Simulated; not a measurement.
Species: the radium ion Ra12+. Configuration: [Xe] 4f14 5d8 (the NIST ground configuration).

All-electron calculation, scalar-relativistic Kohn-Sham, PBE, spin-unpolarised, spherical densities, point nucleus. Program: a radial shooting solver on a logarithmic mesh with Libxc functionals.

Energy parts (hartree):
| part | energy |
|---|---|
| total | -24933.9524 |
| kinetic | 28855.8308 |
| electron-nucleus | -62211.9443 |
| Hartree | 8851.7991 |
| exchange-correlation | -429.6381 |

Orbitals (lengths in bohr, moments of r in powers of bohr; r(max) is where P^2 peaks):
orbital  occ.  eigenvalue (hartree)   <1/r>    r(max)
1s          2             -3837.980   113.8  0.008771
2s          2             -711.0497   26.77   0.05161
2p          6             -599.9166   22.83   0.04364
3s          2             -181.5932   9.897    0.1458
3p          6             -150.3863   8.775    0.1475
3d         10             -121.5376   8.182    0.1204
4s          2             -49.73206   4.301    0.3257
4p          6             -39.51715   3.820    0.3461
4d         10             -28.63550   3.449    0.3500
4f         14             -16.87630   3.097    0.3075
5s          2             -15.56636   1.919    0.6848
5p          6             -12.43723   1.675    0.7578
5d          8              -8.94328   1.411    0.8579
6s          0              -6.86464  0.9506     1.373
6p          0              -5.81441  0.8407     1.547

The highest occupied level is 5d at -243.36 eV. The density falls to 0.001 e/bohr^3 at r = 2.17 bohr.

Timing: the calculation behind this took 0.18 s on one thread (processor not recorded).
